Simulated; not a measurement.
Dispersion coefficients C6 (hartree bohr^6) between ground-configuration atoms and ions, from the Casimir-Polder integral (3/pi) of alpha_A(iw) alpha_B(iw). Method: non-relativistic Kohn-Sham, LB94 model potential, spin-unpolarised, spherical densities, point nucleus; computed with a radial shooting solver on a logarithmic mesh with Libxc functionals. Response by self-consistent Sternheimer equations with the Hartree and adiabatic LDA kernel. For heavy and open-shell atoms this level of theory can miss by tens of per cent.

C6       W+   Sc3+   Ar2+    Rf+    In+     P+     Os   Sn3+
W+    281.3
Sc3+  33.69  5.923
Ar2+  63.65  9.824  17.31
Rf+   468.4  50.64  98.46  800.6
In+   201.6  25.54  47.51  330.2  146.0
P+    140.9  17.70  33.62  228.9  102.4  72.97
Os    417.9  47.02  90.77  705.8  296.9  207.1  626.0
Sn3+  91.85  13.36  23.55  145.8  67.76  47.23  132.5  33.06

Static polarisabilities (bohr^3): W+ ([Xe] 4f14 5d4 6s1) 36.00, Sc3+ ([Ar]) 2.212, Ar2+ ([Ne] 3s2 3p4) 4.903, Rf+ ([Rn] 5f14 6d1 7s2) 71.13, In+ ([Kr] 4d10 5s2) 22.38, P+ ([Ne] 3s2 3p2) 14.29, Os ([Xe] 4f14 5d6 6s2) 58.18, Sn3+ ([Kr] 4d10 5s1) 8.494. The combination rule 2 Ca Cb / ((alpha_b/alpha_a) Ca + (alpha_a/alpha_b) Cb) gives 90.07 for Sn3+-W+, against 91.85 from the integral.

Timing: 8 timed runs behind this needed 0.19 to 1.2 s of wall time each (median 0.53 s), on one thread (processor not recorded).
